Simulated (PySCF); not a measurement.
1-chloro-3-ethylbenzene, C8H9Cl.
Atom-mapped SMILES: `[CH3:1][CH2:2][c:3]1[cH:4][cH:5][cH:6][c:7]([Cl:8])[cH:9]1`

NICS = −σ at a ghost point: NICS(0) at the centroid of the ring atoms, NICS(1) 1 Å to either side along the normal of their mean plane, zz for the tensor component along that normal. Level: GIAO PBE0/pcSseg-1 (PySCF, non-relativistic, gas phase) on the GFN2-xTB geometry, one conformer.

Ring bond lengths (Å), with Mayer bond orders in brackets: C3–C4 1.389 (1.41), C4–C5 1.383 (1.44), C5–C6 1.384 (1.43), C6–C7 1.385 (1.36), C7–C9 1.384 (1.35), C9–C3 1.389 (1.39).

Problem. Give the NICS values of each ring in ppm.

Solution. 
```tsv
ring	type	NICS(0)	NICS(1), two faces	NICS(1)zz, two faces	rms pucker (Å)	centre to ring atoms, mean (Å)
C3–C4–C5–C6–C7–C9	6-membered carbocycle; formal bonds all aromatic	-9.2	-11.0 / -11.1	-26.6 / -27.2	0.00	1.39
```

Problem. What do they say, and how far can they be read as aromaticity?

Solution. 
- C3–C4–C5–C6–C7–C9: mean NICS(1)zz -26.9 ppm, shielded. The ring is flat and has no four-coordinate atom; by the NICS criterion it is aromatic.

Problem. How equal are the bonds by HOMA? HOMA = 1 − mean of α(R − Ropt)² over the ring bonds, with Krygowski's 1993 parameters (CC: Ropt 1.388 Å, α 257.7 Å⁻²).

Solution. 
- C3–C4–C5–C6–C7–C9: HOMA 1.00 = 1 − EN − GEO, with mean bond length 1.386 Å, EN = α(Ropt − mean)² = 0.001 and GEO = α × variance = 0.002. The geometric and the magnetic index point the same way.

Problem. What is the mean of the two in-plane components of NICS at the second NICS(1) probe listed for ring C3–C4–C5–C6–C7–C9, 1 Å off the ring?

Solution. The isotropic value is a third of the trace: (3 × -11.1 − (-27.2))/2 = -3.0 ppm.

Problem. List the ring angles and the Hirshfeld charges of the ring atoms.

Solution. 
- C3–C4–C5–C6–C7–C9: C3 118.9° (+0.016 e), C4 120.7° (-0.053 e), C5 120.5° (-0.044 e), C6 118.8° (-0.064 e), C7 121.2° (+0.015 e), C9 120.0° (-0.063 e); sum 720.0° against 720° for a flat convex ring.

Time: 31 s wall. Hardware: one thread of an Arm Neoverse V2, shared host. This is the whole shielding run at PBE0/pcSseg-1, SCF included.

The values belong to the conformer `[CH3:1][CH2:2][c:3]1[cH:4][cH:5][cH:6][c:7]([Cl:8])[cH:9]1`: C1–C2–C3–C4 -89°.
